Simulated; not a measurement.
Calculated with an electronic-structure code (gas phase, PBE0-D4/def2-TZVP geometries, no zero-point term in ΔE). CCSD(T)/CBS is the MP2 limit (def2-TZVPP, def2-QZVPP) plus CCSD(T) − MP2 in def2-TZVPP, frozen cores. This one scheme is used for every species, atoms too. Functionals use def2-TZVPP. Open shells (•) are unrestricted, without spin–orbit coupling. Spin–orbit coupling would lower the free atoms: a little for Cl. Bonds to Br are less sure, by a few kJ/mol each and by 10 to 20 or more in all where they break to atoms, as the def2 sets lack core-valence functions. Scalar relativity is left out up to krypton. Each species was taken in one conformer, which may not be the lowest.

`CCB(Cl)Br` → `CC[B]Br`• + Cl•  (homolysis of the B–Cl bond)

```
             level  ΔE (kcal/mol)
       LDA (SPW92)          139.6
            PBE-D4          123.6
          BHLYP-D4          117.0
          PBE-QIDH          123.4
              PBE0          120.6
         CAM-B3LYP          118.3
      MP2/def2-SVP          122.8
CCSD(T)/def2-TZVPP          120.6
```

Problem. What does CCSD(T)/CBS give? (An estimate is asked.)

Solution. The program gave: +124.0 kcal/mol. The listed levels differ from it by 15.6, -0.4, -7.0, -0.6, -3.4, -5.7, -1.2, -3.4 kcal/mol.

Largest T1 diagnostic among the species: 0.012.

From PBE to PBE0 (25 % exact exchange), in def2-TZVPP and without D4, ΔE moves by −1.1 kcal/mol: exact exchange takes away binding that semilocal exchange gives to molecules. Leaving LDA and LC-ωPBE aside and taking each functional with its dispersion term where it has one, the values, not all of them listed here, spread over 9.1 kcal/mol, from BHLYP-D4 to ωB97M-V. LDA lies +17.9 kcal/mol from PBE without D4, its usual overbinding.

CCSD(T)/CBS has its own doubt, a few kJ/mol and more with outer-core shells, so smaller differences from it don't rank the levels.

Wall times of runs on species here (9 to 10 atoms): PBE-D4/def2-TZVPP single point (2 runs), 2.3 to 2.9 s each; BHLYP-D4/def2-TZVPP single point (2 runs), 3.7 to 4 s each; CCSD(T)/def2-SVP single point (2 runs), 9 to 12 s each; wB97M-V/def2-TZVPP single point (2 runs), 11 to 13 s each; PBE0-D4/def2-TZVP relaxation (2 runs), 18 to 33 s each; CCSD(T)/def2-TZVPP single point (2 runs), 3.6 to 4.3 min each. They ran on 4 threads of AMD EPYC 7R13 (where recorded). Some hosts were shared with other jobs. The program was a development build.
